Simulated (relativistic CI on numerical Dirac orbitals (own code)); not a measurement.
One change at a time: Md55+

Base calculation: Dirac-Coulomb-Breit CI, KLI orbitals optimised for each configuration, model QED, unscaled Slater integrals.

Configuration list (outside the closed core [Ar] 3d10): 4s2 4p6 4d10, 4s2 4p6 4d9 4f, 4s2 4p5 4d10 4f, 4s 4p6 4d10 4f, 4s2 4p6 4d9 5s, 4s2 4p6 4d9 5p, 4s2 4p6 4d9 5d, 4s2 4p5 4d10 5s, 4s2 4p6 4d9 5f, 4s2 4p5 4d10 5p, 4s2 4p6 4d9 5g, 4s2 4p6 4d9 6s, 4s2 4p5 4d10 5d, 4s 4p6 4d10 5s, 4s2 4p6 4d9 6p, 4s2 4p5 4d10 5f, 4s2 4p6 4d9 6d, 4p6 4d10 4f2, 4p6 4d9 4f3, 4p5 4d10 4f3, 4p6 4d9 4f2 5s, 4p6 4d9 4f2 5p, 4p6 4d9 4f2 5d. Double excitations out of closed p, d and f shells are left out; levels of such configurations are missing from the list, as are those of other unlisted configurations, and high levels can miss mixing partners. These lack a partner that the ground configuration has and come out too high: 4s2 4p5 4d10 5s, 4s2 4p6 4d9 5f, 4s2 4p5 4d10 5p, 4s2 4p6 4d9 5g, 4s2 4p6 4d9 6s.

Variants: (1) valence Slater integrals scaled by 0.9; (2) QED terms removed; (3) one mean potential for all configurations. Shifts of the energy above 4s2 4p6 4d10 1S_0, in eV, for the lowest level and the first level of each name with at least 55 % of one term (blank where a level changes its place among those of its configuration and J or its character, or is not in the variant):

```tsv
Level	Base	Δ(1)	Δ(2)	Δ(3)
4s2 4p6 4d10 1S_0	0.00	0.00	0.00	0.00
4s2 4p6 4d9 4f 3P°_0	322.56	+1.64	+0.15	-0.36
4s2 4p6 4d9 4f 3P°_1	328.19	+1.19	+0.14	-0.36
4s2 4p6 4d9 4f 3F°_3	339.42	-0.05	+0.14	-0.35
4s2 4p6 4d9 4f 3H°_6	357.10	+0.71	+0.06	-0.36
4s2 4p6 4d9 4f 3F°_4	365.22	-0.06	+0.06	-0.36
4s2 4p6 4d9 4f 3G°_5	367.97	-0.35	+0.06	-0.36
4s2 4p6 4d9 4f 3D°_1	382.17	-0.51	+0.04	-0.36
4s2 4p6 4d9 4f 3H°_4	420.01	+0.56	-0.03	-0.36
4s2 4p6 4d9 4f 3G°_3	431.67	-0.57	-0.03	-0.36
4s2 4p6 4d9 4f 1P°_1	473.03	-6.06	-0.01	-0.37
4s2 4p5 4d10 4f 3D_1	723.01	+1.05	+1.00	-0.53
4s2 4p5 4d10 4f 3D_2	731.30	+0.34	+1.00	-0.53
4s2 4p5 4d10 4f 3G_5	753.74	+0.50	+0.92	-0.53
4s2 4p5 4d10 4f 3F_4	764.11	-0.52	+0.92	-0.53
4s2 4p5 4d10 4f 1D_2	765.97	-0.82	+0.92	-0.53
4s2 4p6 4d9 5s 3D_3	978.08	+0.14	-2.08	-0.63
4s2 4p6 4d9 5s 1D_2	979.94	-0.04	-2.07	-0.62
4s2 4p6 4d9 5s 3D_1	1066.77	+0.12	-2.26	-0.50
4s2 4p6 4d9 5s 3D_2	1068.03	-0.02	-2.25	-0.49
4s2 4p6 4d9 5p 3F°_2	1158.56	+0.20	-0.65	-0.54
4s2 4p5 4d10 4f 3G_3	1197.39	+0.34	+1.00	-0.55
```

At this charge energies of transitions that change n are usually good to better than 1 %, and those within a shell (Δn = 0) to a few per cent.

Ionisation energy from the two ground configurations alone: base 3513.94 eV. The NIST ASD value (theoretical) is 3513 eV.

LS names give the leading component of a level, which can be under half, so a name can repeat, a term be missing and a line seem to break the LS rules.

Time and hardware: 4 timed runs behind this needed 3 to 5.5 s of wall time each, on one thread of Intel Xeon Platinum 8259CL (Skylake/Cascade Lake). The hosts were shared with other jobs, which can slow a run.
